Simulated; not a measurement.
Cost and result up the ladder for In(NH2tBu)Me3 (C₇H₂₀InN) (29 atoms). Total charge 0; singlet. Geometry: PBE-D4/def2-SVP.

```csv
atom,x (Å),y (Å),z (Å)
In1,-0.987,-1.367,0.882
N2,0.589,0.496,0.548
C3,0.885,1.198,-0.736
C4,1.882,2.346,-0.490
C5,1.485,0.169,-1.704
C6,-0.437,1.749,-1.287
H7,0.251,1.179,1.243
H8,1.465,0.124,0.946
H9,1.468,3.091,0.221
H10,2.116,2.878,-1.434
H11,2.838,1.964,-0.074
H12,2.429,-0.257,-1.304
H13,0.782,-0.668,-1.880
H14,1.717,0.646,-2.676
H15,-1.161,0.932,-1.471
H16,-0.903,2.461,-0.575
H17,-0.263,2.288,-2.239
C18,-0.133,-2.905,-0.445
H19,0.975,-2.922,-0.382
H20,-0.423,-2.752,-1.504
H21,-0.499,-3.906,-0.137
C22,-2.892,-0.380,0.368
H23,-3.730,-0.907,0.870
H24,-3.092,-0.390,-0.722
H25,-2.904,0.673,0.717
C26,-0.433,-1.422,3.023
H27,-0.645,-0.455,3.525
H28,0.640,-1.665,3.168
H29,-1.021,-2.201,3.550
```

The program on 2 threads of AMD EPYC 7R13 on a shared host and a share (18 GiB) of an NVIDIA H100 80GB HBM3. Times are rough, and most runs start from the orbitals of an earlier one. ωB97M-V/def2-TZVP serves as the yardstick here, not as an exact answer. Differences are given only for rows in sets of like size (and for xTB, whose basis is part of the method), since another set adds its own error. Binding counts from free atoms at the same level (In doublet, N quartet, C triplet, H doublet; other spins of the atoms weren't run), without zero-point energy or a counterpoise term.

In the def2 sets In takes a core potential, while STO-3G treats all electrons; there is no spin–orbit coupling. Correlated methods freeze 12 core orbitals; core or outer-core shells of In are correlated, in sets that lack core-valence functions. Single mean-field runs in def2-TZVP are fitted with def2-universal-jkfit.

Correlated methods converge slowly with the basis.

```tsv
level	functions	wall time	binding energy per atom (eV)	difference from ωB97M-V/def2-TZVP (eV)
HF/STO-3G	87	1.2 s	3.72	–
PBE0-D4/def2-SVP	238	2.1 s	3.87	–
r2SCAN0-D4/def2-TZVP	418	2.7 s	3.79	-0.04
PBE-D4/def2-SVP	238	2.8 s	3.90	–
PBE-D4/def2-TZVP (with forces)	418	3.7 s	3.88	0.05
r2SCAN-D4/def2-TZVP	418	3.7 s	3.83	-0.01
B97M-V/def2-TZVP	418	4 s	3.82	-0.01
ωB97M-V/def2-TZVP	418	4.4 s	3.84	0.00
PBE0-D4/def2-TZVP (with forces)	418	4.9 s	3.84	0.00
CCSD(T)/def2-TZVP	418	60 s	3.71	-0.13
```
